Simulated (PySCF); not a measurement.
Part of a log for Cu(THT)Cl (`[Cl][Cu]<-[S]1CCCC1`): ground state, then the species with a core hole.

Computed, not measured: delta-SCF UKS SCAN, pcX-2 on the ionised atom (unc-x2c-TZVPall on a metal), pcseg-1 elsewhere, spin-free X2C (PySCF 2.14.0). The program numbers atoms from 0. The cycles run on a coarse integration grid; for E(ground) and E(ion) the exchange–correlation energy is redone on a finer one, so they differ from the last cycle, and only they enter the binding energy.

Coordinates (Å, PBE0-D3(BJ)/def2-SVP):
```
Cu    -1.407846    -0.697949    -2.045507
S     -1.451697    -0.749630     0.154365
C     -0.963277     1.014086     0.456428
C      0.517491     0.997744     0.831678
C      1.160977    -0.207936     0.156947
C      0.246949    -1.383134     0.452078
H     -1.606180     1.416870     1.250678
H     -1.155828     1.573897    -0.468142
H      0.997953     1.943143     0.538523
H      0.620407     0.904406     1.924870
H      1.218304    -0.053526    -0.934122
H      2.181581    -0.393793     0.525973
H      0.408763    -2.255254    -0.195319
H      0.309666    -1.702929     1.503529
Cl    -1.110023    -0.482114    -4.107979
```

```
ground state, core basis on atom 1 (S), 205 functions
  cycle   1  E = -2670.01554689  |g| = 4.58e-01
  cycle   2  E = -2669.81673776  |g| = 1.20e+00
  cycle   3  E = -2670.00739395  |g| = 3.06e-01
  cycle   4  E = -2670.02179262  |g| = 7.33e-02
  cycle   5  E = -2670.02267864  |g| = 3.22e-02
  cycle   6  E = -2670.02290331  |g| = 5.98e-03
  cycle   7  E = -2670.02291131  |g| = 1.69e-03
  cycle   8  E = -2670.02290738  |g| = 1.97e-04
  E(ground) = -2670.06480279 Eh
hole in S 1s of atom 1
  cycle   1  E = -2577.72904019  |g| = 5.08e+00
  cycle   2  E = -2571.80599584  |g| = 3.49e+00
  cycle   3  E = -2506.54932519  |g| = 8.50e+00
  cycle   4  E = -2575.06822941  |g| = 2.21e+00
  ...
  cycle  11  E = -2578.95687781  |g| = 3.68e-03
  cycle  12  E = -2578.95688123  |g| = 1.63e-03
  cycle  13  E = -2578.95688240  |g| = 4.65e-04
  E(ion) = -2578.98982969 Eh   <S^2> = 0.7517   hole on atom = 1.000
```

What is the S 1s binding energy of atom 1?

(-2578.989830 − (-2670.064803)) Eh × 27.2114 eV/Eh = 2478.28 eV, for the sulfur bonded to 2 C and Cu.

Geometry: PBE0-D3(BJ)/def2-SVP; no solvent, vibrations or thermal averaging. Metal 2p energies of this one-determinant scheme are less reliable than its 1s energies.

The run took 3.6 min of wall time on one thread, Intel Xeon at 2.50 GHz (x86_64), on a shared host, and the process peaked at 0.83 GiB of memory.
Labels such as C1 count atoms from 1, the log's own numbers from 0.
